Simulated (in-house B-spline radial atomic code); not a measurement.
**Ionising Fr5+ with different functionals**

Computed with a radial B-spline atomic code at the basis-set limit: scalar-relativistic (spin-free X2C) Hamiltonian, Fermi nucleus of rms radius 5.6951 fm, spin-polarised at highest spin, spherical fractional occupations for the functionals, and exact exchange of hybrids averaged over the configuration. The ionisation energy is the difference of two self-consistent energies, [Xe] 4f14 5d10 6s2 6p2 → [Xe] 4f14 5d10 6s2 6p1, without Breit or QED terms; ε is the level of the shell that loses the electron (its least bound occupied spin orbital). There is no spin-orbit coupling in this Hamiltonian.

```
   method                    rung  ΔSCF (eV)  -ε(6p) (eV)
     PBE0           global hybrid      64.88        60.86
    B3LYP           global hybrid      64.94        60.53
    TPSSh           global hybrid      64.77        59.93
BHandHLYP           global hybrid      64.81        62.13
  r2SCAN0           global hybrid      65.09        61.16
    B97-1           global hybrid      64.66        60.42
    HSE06  range-separated hybrid      64.84        60.37
    wB97X  range-separated hybrid      64.49        63.03
CAM-B3LYP  range-separated hybrid      64.97        62.30
  LC-wPBE  range-separated hybrid      64.94        63.85
```

**Question.** Among the functionals, which spreads more, the ΔSCF values or the orbital energies?

**Answer.** The orbital energies: ΔSCF values span about 0.60 eV and the orbital energies 3.92 eV; here energy differences depend much less on the functional than eigenvalues do.

**Question.** How do they compare with the NIST value?

**Answer.** NIST lists 67 eV ± 2 (tabulated theory, ground level to ground level). Errors run from -2.51 to -1.91 eV; all lie within about twice that uncertainty, so the table can't rank the methods.

Timing: 10 timed runs behind this took 1.2 to 7.1 s of wall time each (median 1.5 s), on one thread (processor not recorded).
